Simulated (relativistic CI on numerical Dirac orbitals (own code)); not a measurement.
# Line list: Electric-dipole lines, Bk LXX

Calculated at this level of theory: Dirac-Coulomb-Breit CI, KLI orbitals optimised for each configuration, model QED (radiative potential, 1s self-energy scaled to tabulated hydrogen-like ionisation energies), unscaled Slater integrals (own radial code, finite nucleus).

CI space (outside the closed core [Ne]): 3s2.3p6.3d10, 3s2.3p6.3d9.4s, 3s2.3p6.3d9.4p, 3s2.3p6.3d9.4d, 3s2.3p5.3d10.4s, 3s2.3p6.3d9.4f, 3s2.3p5.3d10.4p, 3s2.3p6.3d8.4s2, 3s2.3p6.3d8.4s.4p, 3s2.3p5.3d10.4d, 3s2.3p6.3d9.5s, 3s2.3p6.3d8.4s.4d, 3s2.3p6.3d8.4p2, 3s2.3p5.3d10.4f, 3s.3p6.3d10.4s, 3s2.3p5.3d9.4s2. Levels of other configurations are missing.

| λ vac (Å) | Lower | Upper | A (s⁻¹) | log gf | S velocity/length |
| --- | --- | --- | --- | --- | --- |
| 2.6177 | 3s2.3p6.3d10 1S_0 [1] | 3s2.3p5.3d10.4d 1P°_1 [70] | 4.38e+14 | 0.13 | 0.98 |
| 2.7938 | 3s2.3p6.3d10 1S_0 [1] | 3s2.3p6.3d9.4f 1P°_1 [62] | 1.38e+15 | 0.68 | 0.96 |
| 2.9345 | 3s2.3p6.3d10 1S_0 [1] | 3s2.3p6.3d9.4f 1P°_1 [51] | 9.57e+14 | 0.57 | 0.96 |
| 3.2300 | 3s2.3p6.3d9.4s 3D_3 [2] | 3s2.3p5.3d9.4s2 3F°_4 [182] | 6.82e+13 | -0.02 | 0.97 |
| 3.2386 | 3s2.3p6.3d10 1S_0 [1] | 3s2.3p5.3d10.4s 1P°_1 [15] | 7.85e+13 | -0.43 | 0.97 |
| 6.9257 | 3s2.3p6.3d9.4p 3F°_3 [21] | 3s2.3p5.3d10.4p 3D_2 [91] | 3.83e+13 | 0.14 | 0.98 |
| 6.9280 | 3s2.3p6.3d9.4s 3D_2 [7] | 3s2.3p5.3d10.4s 3P°_1 [81] | 4.80e+13 | 0.02 | 0.98 |
| 6.9339 | 3s2.3p6.3d9.4p 3F°_2 [8] | 3s2.3p5.3d10.4p 3D_1 [84] | 4.87e+13 | 0.02 | 0.98 |
| 7.7155 | 3s2.3p5.3d10.4s 3P°_2 [14] | 3s.3p6.3d10.4s 3S_1 [86] | 4.74e+13 | 0.10 | 0.93 |
| 7.8818 | 3s2.3p6.3d9.4p 3F°_4 [10] | 3s2.3p6.3d9.5s 3D_3 [82] | 2.47e+13 | 0.21 | 1.03 |
| 7.8884 | 3s2.3p6.3d9.4p 3F°_3 [21] | 3s2.3p6.3d9.5s 3D_2 [88] | 2.80e+13 | 0.12 | 1.03 |
| 15.387 | 3s2.3p6.3d9.4p 3P°_2 [4] | 3s2.3p5.3d10.4p 3P_1 [31] | 7.08e+12 | -0.12 | 0.95 |
| 15.397 | 3s2.3p6.3d9.4s 1D_2 [3] | 3s2.3p5.3d10.4s 1P°_1 [15] | 6.00e+12 | -0.19 | 0.95 |
| 15.409 | 3s2.3p6.3d9.4d 3G_4 [17] | 3s2.3p5.3d10.4d 3F°_3 [66] | 4.42e+12 | 0.04 | 0.90 |
| 15.413 | 3s2.3p6.3d9.4p 3F°_3 [5] | 3s2.3p5.3d10.4p 3D_2 [30] | 5.43e+12 | -0.01 | 0.95 |
| 15.432 | 3s2.3p6.3d9.4p 3F°_4 [10] | 3s2.3p5.3d10.4p 3D_3 [55] | 4.38e+12 | 0.04 | 0.94 |
| 15.437 | 3s2.3p6.3d9.4s 3D_3 [2] | 3s2.3p5.3d10.4s 3P°_2 [14] | 5.27e+12 | -0.03 | 0.94 |
| 18.485 | 3s2.3p6.3d9.4p 3F°_2 [8] | 3s2.3p6.3d9.4d 3F_2 [34] | 3.57e+12 | -0.04 | 0.98 |
| 18.547 | 3s2.3p6.3d8.4s.4p 3G°_5 [104] | 3s2.3p6.3d8.4s.4d 3H_6 [191] | 9.49e+12 | 0.80 | 0.98 |
| 18.562 | 3s2.3p6.3d9.4p 3P°_2 [4] | 3s2.3p6.3d9.4d 3F_3 [19] | 2.99e+12 | 0.03 | 1.04 |
| 18.597 | 3s2.3p6.3d9.4p 3F°_3 [5] | 3s2.3p6.3d9.4d 3F_3 [19] | 3.85e+12 | 0.15 | 1.00 |
| 18.645 | 3s2.3p6.3d9.4p 3D°_1 [9] | 3s2.3p6.3d9.4d 3F_2 [34] | 3.40e+12 | -0.05 | 1.02 |
| 18.678 | 3s2.3p6.3d9.4p 3P°_2 [4] | 3s2.3p6.3d9.4d 3D_2 [18] | 5.09e+12 | 0.12 | 1.00 |
| 18.745 | 3s2.3p6.3d9.4p 3F°_2 [8] | 3s2.3p6.3d9.4d 3G_3 [32] | 6.69e+12 | 0.39 | 1.05 |
| 18.764 | 3s2.3p5.3d10.4p 3D_2 [30] | 3s2.3p5.3d10.4d 3F°_3 [66] | 6.77e+12 | 0.40 | 1.00 |
| 18.769 | 3s2.3p6.3d9.4p 3F°_3 [5] | 3s2.3p6.3d9.4d 3G_4 [17] | 6.64e+12 | 0.50 | 1.05 |
| 18.902 | 3s2.3p6.3d9.4p 3D°_1 [9] | 3s2.3p6.3d9.4d 3D_1 [33] | 5.53e+12 | -0.05 | 1.02 |
| 18.960 | 3s2.3p6.3d9.4p 3P°_2 [4] | 3s2.3p6.3d9.4d 3P_1 [16] | 5.22e+12 | -0.07 | 0.99 |
| 20.387 | 3s2.3p6.3d8.4s2 3F_4 [96] | 3s2.3p6.3d8.4s.4p 3G°_5 [152] | 7.56e+12 | 0.71 | 1.01 |
| 20.515 | 3s2.3p6.3d9.4s 3D_3 [2] | 3s2.3p6.3d9.4p 3D°_3 [13] | 3.07e+12 | 0.13 | 0.97 |
| 20.535 | 3s2.3p6.3d9.4s 3D_1 [6] | 3s2.3p6.3d9.4p 3D°_2 [23] | 2.71e+12 | -0.07 | 1.00 |
| 20.592 | 3s2.3p6.3d9.4s 3D_2 [7] | 3s2.3p6.3d9.4p 3D°_2 [23] | 2.90e+12 | -0.04 | 0.96 |
| 20.616 | 3s2.3p6.3d9.4s 1D_2 [3] | 3s2.3p6.3d9.4p 3D°_3 [13] | 2.37e+12 | 0.02 | 1.01 |
| 20.676 | 3s2.3p6.3d9.4s 3D_1 [6] | 3s2.3p6.3d9.4p 3P°_1 [22] | 4.66e+12 | -0.05 | 0.96 |
| 20.741 | 3s2.3p6.3d9.4s 1D_2 [3] | 3s2.3p6.3d9.4p 1P°_1 [12] | 4.81e+12 | -0.03 | 0.95 |
| 20.767 | 3s2.3p6.3d9.4s 3D_2 [7] | 3s2.3p6.3d9.4p 3F°_3 [21] | 5.30e+12 | 0.38 | 1.02 |
| 20.772 | 3s2.3p5.3d10.4s 3P°_2 [14] | 3s2.3p5.3d10.4p 3D_3 [55] | 5.14e+12 | 0.37 | 0.99 |
| 20.781 | 3s2.3p6.3d9.4s 3D_3 [2] | 3s2.3p6.3d9.4p 3F°_4 [10] | 5.27e+12 | 0.49 | 1.02 |
| 20.801 | 3s2.3p6.3d9.4s 1D_2 [3] | 3s2.3p6.3d9.4p 1D°_2 [11] | 4.06e+12 | 0.12 | 0.98 |
| 39.149 | 3s2.3p6.3d9.4d 3G_4 [17] | 3s2.3p6.3d9.4f 3H°_5 [38] | 6.60e+11 | 0.22 | 1.09 |
| 39.367 | 3s2.3p6.3d9.4p 1D°_2 [11] | 3s2.3p6.3d9.4d 3D_3 [26] | 4.91e+11 | -0.10 | 1.03 |
| 39.696 | 3s2.3p6.3d9.4p 3D°_3 [13] | 3s2.3p6.3d9.4d 3F_4 [28] | 6.93e+11 | 0.17 | 1.04 |
| 39.833 | 3s2.3p6.3d9.4p 3F°_3 [21] | 3s2.3p6.3d9.4d 3G_4 [43] | 9.22e+11 | 0.30 | 1.07 |
| 39.865 | 3s2.3p6.3d9.4p 3F°_4 [10] | 3s2.3p6.3d9.4d 3G_5 [25] | 9.12e+11 | 0.38 | 1.08 |
| 48.469 | 3s2.3p6.3d9.4d 3G_5 [25] | 3s2.3p6.3d9.4f 3H°_6 [46] | 3.75e+11 | 0.24 | 1.10 |

Terms are leading LS components. Brackets give the number of a level in order of energy, since labels repeat. The list gives strong lines, with weight on those to low levels, among the lowest 200 of 455 levels, so that lines to higher ones, which can be the strongest, are missing. Levels whose partners in the same complex of configurations lie outside the list can be far off, and so can their lines. Rates are taken at the computed energies, electric ones in the length gauge. A velocity-to-length ratio far from 1 marks an uncertain rate.

At this charge energies of transitions that change n are usually good to better than 1 %, and those within a shell (Δn = 0) to a few per cent.

Question: From the table, what is the radiative lifetime of 3s2.3p5.3d10.4s 1P°_1?

Answer: The listed rates from this level add up to about 8.45e+13 s⁻¹, 100 % of its decay; with all channels τ = 1.18e-14 s.

LS names give the leading component of a level, which can be under half, so a name can repeat, a term be missing and a line seem to break the LS rules.

The calculation behind this took 1.5 s (wall time) on one thread (processor not recorded).
